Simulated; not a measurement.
Exchange energies: the exact (Fock) value of the Kohn-Sham orbitals and density-functional approximations, as 100 (|E| - |E exact|)/|E exact|, negative where the magnitude is too small. Species: Si3+ [Ne] 3s1; Hg [Hg]. All-electron calculation, non-relativistic Kohn-Sham, LDA (Slater exchange, Perdew-Wang correlation), spin-polarised, spherical densities, point nucleus. Program: a radial shooting solver on a logarithmic mesh with Libxc functionals. Every spin shell is full or empty, so the densities are truly spherical. Functionals are evaluated on that one density, not self-consistently.

functional,Si3+,Hg
exact (hartree),-19.4366,-344.957
LDA,-8.41,-3.76
PBE,-0.55,-0.31
PBEsol,-3.64,-1.76
PW91,-0.14,+0.08
SOGGA,-3.69,-1.77
B86b,+0.10,+0.03
revTPSS,-0.35,-0.87
SCAN,+0.31,+0.08
r2SCAN,+0.08,-0.16
MS2,+0.18,-0.64
TASK,-2.76,-1.80

Cost: of two timed runs behind this, the shorter needed 0.09 s of wall time and the longer 0.22 s, on one thread (processor not recorded).
